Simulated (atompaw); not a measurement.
# Plane-wave convergence, PAW (atompaw) potential for C

| Item | Value |
| --- | --- |
| Element | C |
| Generator | atompaw 4.2.0.5 |
| Type | PAW |
| Functional | LDA (PW92) |
| Relativity | scalar-relativistic |
| Frozen core | [He] |
| Valence charge | 4 |
| Reference configuration | 2s2 2p2 |
| Partial waves | 2s (bound): rc 2.15 bohr; 2s channel at -0.35 Ry: rc 2.15 bohr; 2p (bound): rc 2.15 bohr; 2p channel at 0.45 Ry: rc 2.15 bohr |
| Local potential | ultrasoft scheme with l = 2 at -0.5 Ry, radius 2.15 bohr |
| Core correction | smooth core density matched at 1.95 bohr |
| Augmentation charge | sinc compensation charge, radius 1.85 bohr; PAW radius 2.15 bohr; waves and projectors: custom polynom gramschmidtortho |

The pseudo-atom Hamiltonian at the reference potential is diagonalised in spherical Bessel functions j_l(qr) that vanish at 20 bohr, with q² up to the cutoff. All-electron valence levels (Ry): 2s -1.0025, 2p -0.3981.

Question: How do the lowest levels (Ry) of each channel move with the cutoff, and are there ghosts?

Answer:

```tsv
cutoff (Ry)	s #1	s #2	p #1	d #1	f #1	f #2	Σ f·Δε (mRy)
8	-1.0013	-0.0099	-0.3517	0.0737	0.1173	0.2543	95.2
10	-1.0023	-0.0099	-0.3822	0.0737	0.1173	0.2543	32.1
12	-1.0024	-0.0099	-0.3939	0.0737	0.1173	0.2543	8.4
15	-1.0024	-0.0099	-0.3976	0.0737	0.1173	0.2543	1.0
18	-1.0024	-0.0099	-0.3978	0.0737	0.1173	0.2543	0.6
21	-1.0025	-0.0099	-0.3978	0.0737	0.1173	0.2543	0.5
400	-1.0025	-0.0099	-0.3981	0.0737	0.1173	0.2543	0.0
```

Result: no extra level below or beside the all-electron valence levels (s, p, d, f tested); 10 mRy is reached at 12 Ry and 1 mRy at 15 Ry.

Cost: the atompaw run behind this took 1 s on one thread (processor not recorded).
